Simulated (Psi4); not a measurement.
H5AsSi, charge +1, doublet, geometry from GFN2-xTB (a state made from the parent by changing its charge; the spin is typed, not shown lowest); HF/cc-pVDZ run with Psi4.

A correct input:

Here is a job for Psi4.
```
memory 2 GB

molecule mol {
1 2
Si   -1.704726    0.108979    0.273784
As    0.822269   -0.038870   -0.188629
H    -2.207446   -0.828925   -0.733907
H    -1.917601    1.540678    0.041462
H    -1.708387   -0.347691    1.671795
H     1.178827   -1.338193    0.453419
H     1.385881    0.731116    0.959020
}

set {
  basis cc-pvdz
  reference uhf
}

energy('scf')
print_variables()
```

It converges to -2525.12676 Eh.

Edit:
```diff
 molecule mol {
-1 2
+1 4
```

Task: What happens when this is run?

Result: The multiplicity was typed as 4. The run ends without an error, but with the wrong result: -2524.82953 Eh against -2525.12676 Eh for the correct input (186.5 kcal/mol). Signs: <S^2> 3.80 in place of 0.76.

Edit:
```diff
+symmetry d2h
 }
```

Task: Predict the outcome of the edited job.

Result: A point group was forced that the molecule lacks. The program stops before any SCF cycle: `Fatal Error: User specified point group (D2h) is not a subgroup of the highest`.

Edit:
```diff
   basis cc-pvdz
-  reference uhf
 }
```

Task: What happens when this is run?

Result: The reference was left at its restricted default for an open shell. The program stops before any SCF cycle: `Fatal Error: RHF: RHF reference is only for singlets.`.

Edit:
```diff
-memory 2 GB
+memory 2 MB
```

Task: What happens when this is run?

Result: The memory is far too small. The program stops before any SCF cycle: `psi4.driver.p4util.exceptions.ValidationError: set_memory(): Requested 1.91 MiB (2.0 MB); minimum 250 MiB (263 MB). Please, sir, I want some more.`.
